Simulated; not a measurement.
TiCp2(OMe) (C₁₁H₁₃OTi). Charge 0, multiplicity 2. Geometry r2SCAN-D4/def2-SVP; atoms count from 1.

```xyz
26

Ti   -0.0051   -0.1167   -0.0625
C    -0.4353    2.1892    0.4138
C     0.9236    1.9437    0.7262
C     0.9730    0.9936    1.7819
C    -0.3673    0.6757    2.1349
C    -1.2409    1.3929    1.2720
H    -0.8017    2.8346   -0.3859
H     1.7858    2.3672    0.2090
H     1.8745    0.6039    2.2563
H    -0.6732   -0.0142    2.9206
H    -2.3312    1.3638    1.2888
C    -0.0936   -2.2235   -1.1278
C    -1.3871   -1.9743   -0.5981
C    -1.2806   -1.9801    0.8209
C     0.0740   -2.2097    1.1606
C     0.8181   -2.3434   -0.0449
H     0.1707   -2.2244   -2.1842
H    -2.3009   -1.8235   -1.1744
H    -2.0979   -1.8083    1.5225
H     0.4850   -2.2462    2.1703
H     1.8899   -2.5310   -0.1224
O     0.4525    0.4445   -1.7399
C     0.8122    1.4522   -2.6113
H     0.9221    2.4369   -2.1079
H     0.0566    1.5730   -3.4124
H     1.7766    1.2241   -3.1061
```

Single mean-field runs in def2-TZVP are fitted with def2-universal-jkfit.

Question: Estimate the Mulliken populations from the PBE0/def2-TZVP orbitals of the program.

Answer: 
| atom | charge (e) | spin (α − β) | d electrons |
| --- | --- | --- | --- |
| Ti1 | 0.74 | 1.10 | 2.56 |
| C2 | -0.16 | -0.01 | – |
| C3 | -0.16 | -0.01 | – |
| C4 | -0.16 | -0.01 | – |
| C5 | -0.21 | 0.01 | – |
| C6 | -0.16 | -0.01 | – |
| H7 | 0.13 | 0.00 | – |
| H8 | 0.13 | 0.00 | – |
| H9 | 0.13 | 0.00 | – |
| H10 | 0.13 | 0.00 | – |
| H11 | 0.13 | 0.00 | – |
| C12 | -0.17 | 0.01 | – |
| C13 | -0.14 | -0.01 | – |
| C14 | -0.18 | -0.02 | – |
| C15 | -0.18 | -0.01 | – |
| C16 | -0.14 | -0.01 | – |
| H17 | 0.13 | 0.00 | – |
| H18 | 0.13 | 0.00 | – |
| H19 | 0.13 | 0.00 | – |
| H20 | 0.13 | 0.00 | – |
| H21 | 0.13 | 0.00 | – |
| O22 | -0.52 | -0.03 | – |
| C23 | -0.22 | 0.00 | – |
| H24 | 0.09 | 0.00 | – |
| H25 | 0.12 | 0.00 | – |
| H26 | 0.12 | 0.00 | – |
Mulliken values depend strongly on the basis.

Question: Where does the spin sit?

Answer: Summed by element: Ti 1.10, C -0.08, H 0.00, O -0.03, of 1 unpaired in all. Largest on single atoms: Ti1 1.10, O22 -0.03, C14 -0.02.

Question: And the Mayer bond orders between heavy atoms (over 0.3)?

Answer: Ti1–C5 0.31 (2.36 Å); Ti1–C12 0.30 (2.36 Å); Ti1–O22 0.97 (1.83 Å); C2–C3 1.30 (1.42 Å); C2–C6 1.29 (1.42 Å); C3–C4 1.29 (1.42 Å); C4–C5 1.27 (1.42 Å); C5–C6 1.27 (1.42 Å); C12–C13 1.31 (1.42 Å); C12–C16 1.31 (1.42 Å); C13–C14 1.27 (1.42 Å); C14–C15 1.28 (1.42 Å); C15–C16 1.27 (1.42 Å); O22–C23 1.01 (1.38 Å).
